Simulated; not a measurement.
## Calibrating MP2/def2-SVP on O-containing radicals

The atomisation energy (no zero-point term) in kJ/mol of 6 O-containing radicals: x at MP2/def2-SVP, y at CCSD(T)/CBS estimate. Shapes, held fixed at every level: PBE0-D4/def2-TZVP. Flexible molecules stand in one conformer, not always the lowest. Programs: an electronic-structure code.

| molecule | x (kJ/mol) | y (kJ/mol) |
| --- | --- | --- |
| Si(OH)2(SiH3) | 2775 | 3021 |
| SiH(CH2)(OH)2 | 3166 | 3382 |
| C3H5O (SMILES C=CC[O]) | 3399 | 3525 |
| C2H6AlO (SMILES C[O][Al][CH3]) | 3468 | ? |
| C2H5O2Si (SMILES CC(=O)O[SiH2]) | 3772 | 3904 |
| C2H7OSi (SMILES CC[SiH]O) | 3827 | 4028 |

Question: Fit y = c + s·x to the known rows and predict y for C2H6AlO.

Answer: 
1. Means of the 5 rows: x = 3387.80, y = 3572.0.
2. Σ(Δx)² = 765351, Σ(Δx·Δy) = 707098, so the slope is 707098/765351 = 0.92389.
3. Intercept: 3572.0 − (0.92389) × 3387.80 = 442.0. The largest residual of the fit is 57.
4. C2H6AlO: 442.0 + 0.92389 × 3468 = 3646 kJ/mol.

CCSD(T)/CBS estimate gives 3610 kJ/mol, so the prediction is off by +36 kJ/mol, within the largest residual. Uncorrected, MP2/def2-SVP misses C2H6AlO by -142 kJ/mol, and the other rows by 184 on average. The line overshoots: the miss goes from -142 to +36. Left out in turn, the other rows are missed by 54 kJ/mol on average. Open shells run unrestricted. The CBS estimate extrapolates MP2 from def2-TZVPP and def2-QZVPP and adds CCSD(T) − MP2 in the triple-zeta set, cores frozen.

Wall time of the runs with 9 to 11 atoms in the input: CCSD(T)/def2-SVP single point (6 runs), 4.5 to 14 s each; MP2/def2-QZVPP single point (6 runs), 13 to 39 s each; CCSD(T)/def2-TZVPP single point (6 runs), 2.6 to 21 min each. They ran on 4 threads of AMD EPYC 7R43 or Arm Neoverse V2 (where recorded). This isn't a like-for-like benchmark. Some hosts were shared with other jobs. The program was a development build.
